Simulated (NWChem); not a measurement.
|  | SMILES | formula | geometry optimised at |
|---|---|---|---|
| A | OCC[SiH2]F | C2H7FOSi | PBE0/def2-SVP |
| B | [SiH](OC#N)(F)F | CHF2NOSi | PBE0/def2-SVP |
| C | N[Si@H]1C=N[SiH2]1 | CH6N2Si2 | PBE0/def2-SVP |
| D | FC(Br)=C=CF | C3HBrF2 | PBE-D3(BJ)/def2-SVP |

**Question.** Rank by solvation free energy in water, lowest first, as NWChem gives it at PBE/6-31G* with SMD on gas-phase geometries. Flexible species stand in one conformer each, which need not be the lowest.

**Answer.** A (-4.0 kcal/mol), C (-2.0 kcal/mol), B (-0.2 kcal/mol), D (1.7 kcal/mol)
